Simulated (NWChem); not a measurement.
System: InNH5Cl; SMILES of its parts N.[InH2][Cl]

```xyz
8

In    -0.4923    -0.4726    -0.0123
H     -1.0908    -1.2248     1.4201
H     -0.9502    -0.6408    -1.6668
Cl     0.4754     1.7010     0.4432
N      1.7504    -1.2294    -0.0526
H      2.0952    -1.5815    -0.9451
H      2.0200    -1.8886     0.6768
H      2.2117    -0.3352     0.1381
```
Atoms are numbered in this order, from 1.

Level: PBE0/def2-SVP with def2 effective core potentials on In (NWChem), optimised geometry, unscaled harmonic frequencies. def2 effective core potentials on In; no spin-orbit coupling.

Task: List the harmonic frequencies with IR intensities, and the thermochemistry.

Result: 
```csv
frequency (cm⁻¹),IR intensity (km/mol)
116,11.1
139,0.0
295,27.1
306,1.8
336,40.6
410,25.7
539,9.6
580,61.8
593,152.6
623,234.9
1151,180.2
1613,21.8
1635,15.9
1813,120.2
1813,262.1
3476,18.4
3609,61.2
3647,44.8
```

```json
{
  "zero_point_energy": "32.4 kcal/mol",
  "thermal correction to the enthalpy at 298.15 K (with zero-point energy)": "37.0 kcal/mol",
  "heat capacity Cv": "20.9 cal/(mol K)",
  "entropy at 298.15 K and 1 atm (symmetry number 1)": "81.0 cal/(mol K)"
}
```

Rigid rotor and harmonic oscillator.
